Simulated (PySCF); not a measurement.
## Electron correlation in Hg (mercury, neutral)

[Xe] 4f14 5d10 6s1 6d1, high-spin 3D determinant (an excited configuration). Calculation: PySCF 2.14, in aug-cc-pVTZ-PP with ECP60MDF; scalar relativity through the core potential. Frozen: 5s2 5p6; 12 electrons correlated.

```csv
level,correlation energy (mhartree)
CCSD,-364.88
(T),-14.22
CCSD(T),-379.10
```

Diagnostics: T1 = 0.011, D1 = 0.0384, largest double amplitude 0.032.

Problem. Is a single reference adequate?

Solution. Yes, within this model without spin-orbit coupling: T1 lies below 0.03 and no double amplitude reaches 0.07.
